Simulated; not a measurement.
All-electron atom: Lr26+ in [Xe] 4f14 5d9. Calculated with a radial shooting solver on a logarithmic mesh with Libxc functionals: scalar-relativistic Kohn-Sham, r2SCAN, spin-polarised, spherical densities, finite nucleus; open shells are filled with parallel spins first (spin-orbit coupling, left out, can overturn this in heavy ions); meta-GGA in the generalised Kohn-Sham scheme; Fermi nuclear charge, rms radius 5.95 fm (estimated from 0.836 A^(1/3) + 0.57 fm).

Normalised radial functions P(r) = r R(r), r in bohr:

r	5d up	5d down
0.002081	0.0004	0.0004
0.002384	0.0006	0.0006
0.002709	0.0008	0.0008
0.003104	0.0011	0.0011
0.003528	0.0015	0.0015
0.004042	0.0022	0.0022
0.004593	0.0030	0.0030
0.005263	0.0043	0.0043
0.005981	0.0059	0.0059
0.006853	0.0084	0.0084
0.007788	0.0116	0.0116
0.008923	0.0162	0.0162
0.01014	0.0223	0.0223
0.01162	0.0310	0.0310
0.01321	0.0420	0.0420
0.01513	0.0577	0.0577
0.0172	0.0771	0.0772
0.0197	0.1040	0.1041
0.02239	0.1365	0.1365
0.02565	0.1797	0.1797
0.02916	0.2294	0.2295
0.0334	0.2922	0.2923
0.03796	0.3597	0.3598
0.04349	0.4375	0.4377
0.04943	0.5118	0.5120
0.05664	0.5833	0.5835
0.06437	0.6327	0.6330
0.07375	0.6518	0.6520
0.08382	0.6234	0.6236
0.09603	0.5294	0.5295
0.1091	0.3725	0.3725
0.125	0.1354	0.1353
0.1421	-0.1373	-0.1375
0.1628	-0.4436	-0.4439
0.1851	-0.6986	-0.6989
0.212	-0.8726	-0.8729
0.241	-0.8930	-0.8931
0.2761	-0.7283	-0.7281
0.3138	-0.4009	-0.4002
0.3595	0.0829	0.0839
0.4086	0.5882	0.5893
0.4681	1.0724	1.0732
0.532	1.3880	1.3879
0.6095	1.5129	1.5121
0.6927	1.4287	1.4279
0.7936	1.1752	1.1748
0.902	0.8615	0.8618
1.033	0.5378	0.5387
1.175	0.2988	0.2998
1.346	0.1350	0.1358
1.529	0.0535	0.0539
1.752	0.0162	0.0164
1.991	0.0042	0.0042

5d up: eigenvalue -776.37 eV, 2 radial nodes at r = 0.134, 0.352 bohr, <r> = 0.634 bohr, 90 % of the charge inside 0.899 bohr. 5d down: eigenvalue -774.29 eV, 2 radial nodes at r = 0.134, 0.352 bohr, <r> = 0.634 bohr, 90 % of the charge inside 0.900 bohr.

Time and hardware: the run behind this took 0.25 s on one thread (processor not recorded).
